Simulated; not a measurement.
Question: The table gives one normalised radial function P(r) = r R(r) of Pu69+ in [Ar] 3d7 (r in bohr). Method: scalar-relativistic Kohn-Sham, SCAN, spin-polarised, spherical densities, finite nucleus; open shells are filled with parallel spins first (spin-orbit coupling, left out, can overturn this in heavy ions); meta-GGA in the generalised Kohn-Sham scheme; Fermi nuclear charge, rms radius 5.8948 fm; computed with a radial shooting solver on a logarithmic mesh with Libxc functionals.

| r | P |
|---|---|
| 0.001208 | 0.0002 |
| 0.001523 | 0.0004 |
| 0.001936 | 0.0007 |
| 0.002442 | 0.0013 |
| 0.003079 | 0.0024 |
| 0.003883 | 0.0044 |
| 0.004897 | 0.0081 |
| 0.006225 | 0.0151 |
| 0.007851 | 0.0275 |
| 0.009901 | 0.0495 |
| 0.01249 | 0.0881 |
| 0.01575 | 0.1542 |
| 0.02002 | 0.2689 |
| 0.02525 | 0.4473 |
| 0.03184 | 0.7173 |
| 0.04015 | 1.0982 |
| 0.05104 | 1.6058 |
| 0.06437 | 2.1559 |
| 0.08118 | 2.6444 |
| 0.1024 | 2.9012 |
| 0.1291 | 2.7710 |
| 0.1641 | 2.2014 |
| 0.207 | 1.4123 |
| 0.261 | 0.6885 |
| 0.3292 | 0.2372 |
| 0.4151 | 0.0528 |
| 0.5278 | 0.0062 |
| 0.6656 | 0.0004 |
| 0.8394 | 0.0000 |

Which n and l does it have? It may be an empty orbital.

Answer: n = 3, l = 2: the number of nodes gives n - l - 1 = 0, the rise at small r (about r^(l+1), flatter next to the nucleus through relativity) gives l, and the extent must fit the shell. The curve is that of 3d up; the table hardly tells the two spins apart. 3d up: eigenvalue -8392.1 eV, 0 radial nodes, <r> = 0.128 bohr, 90 % of the charge inside 0.196 bohr.

Time and hardware: the calculation behind this took 0.15 s (wall time) on one thread (processor not recorded).
